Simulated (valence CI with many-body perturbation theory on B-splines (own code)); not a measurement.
## From CI to CI+MBPT in Cn⁹⁹⁺

Calculated by valence CI with perturbative core correlation (CI+MBPT): three valence electrons over a frozen Dirac-Fock core [Ne], radial functions for each j: 11 s, 11 p, 9 d, 7 f, 5 g, 2 h, 1 i, with the one-electron correlation potential Σ1, the two-electron term Σ2, the three-electron term Σ3, Breit, model QED; selected CI, second order for the rest (own B-spline code, finite nucleus).

The last digits are not significant, and no measured levels were compared; by estimate large intervals hold to a few tenths of a per cent, small ones and those within an open d or f shell to about a per cent. The start configuration was taken from a lighter ion of the sequence.

Each rung adds one term. CI alone is the Dirac-Coulomb CI over the frozen core; QED comes last and gives the full result, which names the levels. Energies are above (3s^2 3p1/2) J=1/2 on the same rung, in × 10³ cm⁻¹.

Levels are named by their leading jj configuration (3d3/2^4 stands for four electrons in 3d with j = 3/2), which in mixed levels can hold well under half, so a name can repeat and another be missing. Letters in brackets count levels of one name in rising energy.

```csv
Level,CI alone
(3s 3p1/2^2) J=1/2,2616.1
(3s^2 3p3/2) J=3/2,24686
(3s 3p1/2 3p3/2) J=3/2 [a],26834
(3s 3p1/2 3p3/2) J=5/2,27123
(3s 3p1/2 3p3/2) J=3/2 [b],27324
(3s 3p1/2 3p3/2) J=1/2,27518
(3s^2 3d3/2) J=3/2,28050
(3s 3p1/2 3d3/2) J=3/2 [a],29727
(3s 3p1/2 3d3/2) J=5/2,30054
(3p1/2^2 3p3/2) J=3/2,30005
(3s 3p1/2 3d3/2) J=1/2,30454
(3s 3p1/2 3d3/2) J=3/2 [b],30655
(3s^2 3d5/2) J=5/2,32333
(3p1/2^2 3d3/2) J=3/2,32894
(3s 3p1/2 3d5/2) J=5/2 [a],34524
(3s 3p1/2 3d5/2) J=7/2,34785
```

Problem. What do these energies become with core correlation, Breit and QED?

Solution. (3s 3p1/2^2) J=1/2 2642.2 (+26.09); (3s^2 3p3/2) J=3/2 24422 (-264.51); (3s 3p1/2 3p3/2) J=3/2 [a] 26590 (-243.83); (3s 3p1/2 3p3/2) J=5/2 26850 (-273.77); (3s 3p1/2 3p3/2) J=3/2 [b] 27046 (-278.02); (3s 3p1/2 3p3/2) J=1/2 27268 (-250.76); (3s^2 3d3/2) J=3/2 27735 (-314.31); (3s 3p1/2 3d3/2) J=3/2 [a] 29433 (-294.56); (3s 3p1/2 3d3/2) J=5/2 29720 (-333.41); (3p1/2^2 3p3/2) J=3/2 29746 (-259.39); (3s 3p1/2 3d3/2) J=1/2 30150 (-303.74); (3s 3p1/2 3d3/2) J=3/2 [b] 30359 (-296.04); (3s^2 3d5/2) J=5/2 31936 (-396.44); (3p1/2^2 3d3/2) J=3/2 32615 (-279.06); (3s 3p1/2 3d5/2) J=5/2 [a] 34152 (-371.56); (3s 3p1/2 3d5/2) J=7/2 34376 (-409.56).

Problem. How does the ionisation energy move along the ladder, and which term matters most?

Solution. CI alone 19659, + Σ1 19661, + Σ2 19661, + Σ3 19661, + Breit 19608, + QED 19601 eV. The largest step is Breit, -53 eV.

The calculation behind this took 1.9 min of wall time on one thread of Arm Neoverse V1. The host was shared, so the time is rough.
